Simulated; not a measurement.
A set of 12 reactions (ligand exchange), with CCSD(T)/CBS values in kJ/mol:

| reaction | ΔE |
| --- | --- |
| `[CH3][Al]1[CH2][S]1` + HCl → `[Cl][Al]1[CH2][S]1` + CH₄ | -149.6 |
| `B[SiH2]O` + `C=C[SiH2]N` → `C=C[SiH2]N[SiH2]O` + BH₃ | -101.8 |
| `C[As](C)[SiH3]` + `[CH3][Ge][OH]` → `[CH3][Ge][O][SiH3]` + `C[AsH]C` | -70.6 |
| `BC1=C[SiH2]O1` + `OCO` → `BOCO` + `C1=C[SiH2]O1` | -116.8 |
| `C[O][SnH]([CH3])[SH]` + H₂Se → `C[O][SnH]([CH3])[SeH]` + H₂S | -19.9 |
| `[NH2][Ta]([NH2])(=[S])[Cl]` + H–F → `[NH2][Ta]([NH2])([F])=[S]` + HCl | 2.3 |
| `CBF` + `[NH2][GeH2][OH]` → `[NH2][GeH2][O]BF` + CH₄ | -158.5 |
| `[SiH3]OCS` + `[OH][Ga]([Cl])[Cl]` → `[SiH3][O][Ga]([Cl])[Cl]` + `OCS` | -10.0 |
| `CB(O)[SiH2]I` + `OCF` → `CB(O)OCF` + `[SiH3]I` | -142.8 |
| `C[O][Sn]([OH])([Cl])[Cl]` + H₂S → `C[O][Sn]([SH])([Cl])[Cl]` + H₂O | -45.4 |
| `C#C[BH][ZnH]` + HCl → `Cl[BH][ZnH]` + `C#C` | -36.3 |
| `O[SiH2]O[SiH](O)O` + `CC(=N)O` → `CC(=N)O[SiH2]O` + `O[SiH](O)O` | 17.6 |

Program: an electronic-structure code. Geometries: PBE0-D4/def2-TZVP. ΔE: electronic, gas phase. CCSD(T)/CBS adds triple-zeta CCSD(T) − MP2 to the extrapolated MP2 energy (def2 sets, frozen cores). This one scheme is used for every species. Functionals use def2-TZVPP. B3LYP here is the variant with VWN-RPA as its local correlation; programs differ in this. def2 core potentials past Kr. For As, Ga, Ge, I, Se, Sn, Ta outer-core shells are correlated without core-valence functions, which leaves a few kJ/mol of doubt a bond. Scalar relativity is left out up to krypton. Each species was taken in one conformer, which may not be the lowest.

Give the mean, mean absolute and largest difference (level minus CCSD(T)/CBS, kJ/mol) for: PBE-D4, PBE0-D4, ωB97X-V, B2PLYP, PBE, r2SCAN, PBE0, B3LYP, MP2/def2-TZVPP, SCS-MP2/def2-TZVPP, CCSD/def2-TZVPP, MP2/def2-QZVPP, HF/CBS(def2), CCSD/CBS(def2). (Best estimate.)

Computed: 
| level | mean | mean absolute | largest |
| --- | --- | --- | --- |
| PBE-D4 | 6.5 | 9.1 | 21.2 |
| PBE0-D4 | 3.6 | 5.4 | 13.4 |
| ωB97X-V | -0.5 | 3.5 | -17.5 |
| B2PLYP | -1.1 | 4.4 | -9.1 |
| PBE | 6.7 | 9.4 | 28.3 |
| r2SCAN | 1.0 | 4.7 | -13.8 |
| PBE0 | 3.8 | 5.7 | 19.9 |
| B3LYP | 0.2 | 6.0 | -18.4 |
| MP2/def2-TZVPP | -1.6 | 3.9 | 10.5 |
| SCS-MP2/def2-TZVPP | -2.6 | 4.1 | -9.8 |
| CCSD/def2-TZVPP | -1.5 | 3.4 | -7.8 |
| MP2/def2-QZVPP | -1.4 | 3.6 | 12.6 |
| HF/CBS(def2) | -8.1 | 11.6 | -34.1 |
| CCSD/CBS(def2) | -1.0 | 1.7 | -4.5 |

The largest T1 diagnostic in the set is 0.020, for `[NH2][Ta]([NH2])([F])=[S]` (customary mark 0.02).

CCSD(T)/CBS is a level of theory with its own doubt, and the functionals carry their triple-zeta basis error, so these figures describe this set and don't rank the functionals.

Wall-clock times of runs on species here (2 to 15 atoms): PBE-D4/def2-TZVPP single point (44 runs), 0.2 to 16 s each on 2 to 4 threads, plus one NVIDIA H100 GPU for 7 of the runs; CCSD(T)/def2-QZVPP single point (11 runs), 0.75 to 14 s each on 2 threads, plus one NVIDIA H100 GPU for 3 of the runs; CCSD(T)/def2-TZVPP single point (42 runs), 0.25 s to 4 min each on 2 to 4 threads, plus one NVIDIA H100 GPU for 9 of the runs; PBE0-D4/def2-TZVP vibrational analysis (35 runs), 0.8 s to 7.9 min each on 2 to 4 threads. They ran on various AMD EPYC, Arm Neoverse and Intel Xeon processors (where recorded). Some hosts and some GPUs were shared, and the program was a development build.
